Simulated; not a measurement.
A set of 12 reactions (silylene extrusion), with CCSD(T)/CBS values in kJ/mol:

| reaction | ΔE |
| --- | --- |
| `[AlH2][O][SiH2]Br` → `[OH][AlH2]` + `[SiH]Br` | 316.1 |
| `C=CN([SiH2]Cl)[SiH2]Cl` → `C=CN[SiH2]Cl` + `[SiH]Cl` | 255.2 |
| `F[Si](F)(Cl)[SiH2]Cl` → `F[Si]Cl` + `F[SiH2]Cl` | 143.9 |
| `C[Si](C)(F)BF` → `FBF` + `C[Si]C` | 178.5 |
| `B[SiH2][SiH](C)Cl` → `B[SiH2]Cl` + `C[SiH]` | 243.3 |
| `O[SiH2][O][AlH2]` → `[OH][AlH2]` + `O[SiH]` | 318.1 |
| `NC([SiH3])[SiH2]Cl` → `NC[SiH2]Cl` + `[SiH2]` | 228.5 |
| `C[SiH2]B(C)C` → `CB(C)C` + `[SiH2]` | 205.5 |
| `CO[SiH2]OC` → `CO[Si]OC` + H₂ | 162.8 |
| `CC[SiH2][SnH3]` → `C[CH2][SnH3]` + `[SiH2]` | 279.9 |
| `F[Si](F)(Cl)[SiH2]Cl` → `F[Si](F)(Cl)Cl` + `[SiH2]` | 223.2 |
| `O=C=N[SiH2]Cl` → `N=C=O` + `[SiH]Cl` | 293.8 |

Computed with an electronic-structure code on PBE0-D4/def2-TZVP structures; ΔE is electronic, products minus reactants. CBS: MP2 limit from def2 TZ/QZ plus the TZ coupled-cluster correction, frozen cores. Small cases extrapolate CCSD(T) itself. Functionals use def2-TZVPP. Elements past krypton have def2 core potentials. For Br, Sn outer-core shells are correlated without core-valence functions, which leaves a few kJ/mol of doubt a bond. Scalar relativity is left out up to krypton. One conformer a species, not always the lowest. Close contacts that the SMILES don't draw, and that count in the energies: Cl···B 2.25 Å in `B[SiH2][SiH](C)Cl`.

Problem. Give the mean, mean absolute and largest difference (level minus CCSD(T)/CBS, kJ/mol) for: PBE-D4, ωB97M-V, B2PLYP, PBE, r2SCAN, PBE0, HF/def2-TZVPP, MP2/def2-TZVPP, CCSD(T)/def2-TZVPP, HF/def2-QZVPP, MP2/def2-QZVPP, SCS-MP2/def2-QZVPP, MP2/CBS(def2), CCSD/CBS(def2). (Best estimate.)

Solution. The program gave:
```json
{"level": "PBE-D4", "mean": "-1.8", "mean absolute": "15.1", "largest": "29.1"}
{"level": "ωB97M-V", "mean": "-8.0", "mean absolute": "8.0", "largest": "-14.6"}
{"level": "B2PLYP", "mean": "-9.2", "mean absolute": "9.2", "largest": "-17.3"}
{"level": "PBE", "mean": "-11.4", "mean absolute": "16.2", "largest": "-34.1"}
{"level": "r2SCAN", "mean": "13.3", "mean absolute": "13.3", "largest": "24.4"}
{"level": "PBE0", "mean": "1.5", "mean absolute": "8.2", "largest": "-16.5"}
{"level": "HF/def2-TZVPP", "mean": "-15.5", "mean absolute": "23.8", "largest": "-72.4"}
{"level": "MP2/def2-TZVPP", "mean": "9.9", "mean absolute": "9.9", "largest": "17.5"}
{"level": "CCSD(T)/def2-TZVPP", "mean": "-6.6", "mean absolute": "6.6", "largest": "-9.9"}
{"level": "HF/def2-QZVPP", "mean": "-14.9", "mean absolute": "24.1", "largest": "-73.3"}
{"level": "MP2/def2-QZVPP", "mean": "13.7", "mean absolute": "13.7", "largest": "20.6"}
{"level": "SCS-MP2/def2-QZVPP", "mean": "3.4", "mean absolute": "5.0", "largest": "11.3"}
{"level": "MP2/CBS(def2)", "mean": "16.2", "mean absolute": "16.2", "largest": "22.3"}
{"level": "CCSD/CBS(def2)", "mean": "-2.8", "mean absolute": "4.2", "largest": "-13.2"}
```

The largest T1 diagnostic in the set is 0.018, for `N=C=O` (customary mark 0.02).

CCSD(T)/CBS is a level of theory with its own doubt, and the functionals carry their triple-zeta basis error, so these figures describe this set and don't rank the functionals.

Wall-clock times of runs on species here (2 to 16 atoms): PBE-D4/def2-TZVPP single point (30 runs), 0.1 to 3.9 s each on 2 to 4 threads, plus one NVIDIA H100 GPU for 3 of the runs; B97M-V/def2-TZVPP single point (24 runs), 0.15 to 11 s each on 2 to 4 threads, plus one NVIDIA H100 GPU for one of the runs; wB97M-V/def2-TZVPP single point (30 runs), 0.15 to 18 s each on 2 to 4 threads, plus one NVIDIA H100 GPU for 3 of the runs; CCSD(T)/def2-QZVPP single point (13 runs), 0.15 s to 3.9 min each on 2 to 4 threads, plus one NVIDIA H100 GPU for 4 of the runs; CCSD(T)/def2-TZVPP single point (30 runs), 0.1 s to 16 min each on 2 to 4 threads, plus one NVIDIA H100 GPU for 5 of the runs; PBE0-D4/def2-TZVP vibrational analysis (24 runs), 0.15 s to 3.4 min each on 2 to 4 threads, plus one NVIDIA H100 GPU for 2 of the runs. They ran on various AMD EPYC, Arm Neoverse and Intel Xeon processors (where recorded). Some hosts and some GPUs were shared with other jobs. The program was a development build.
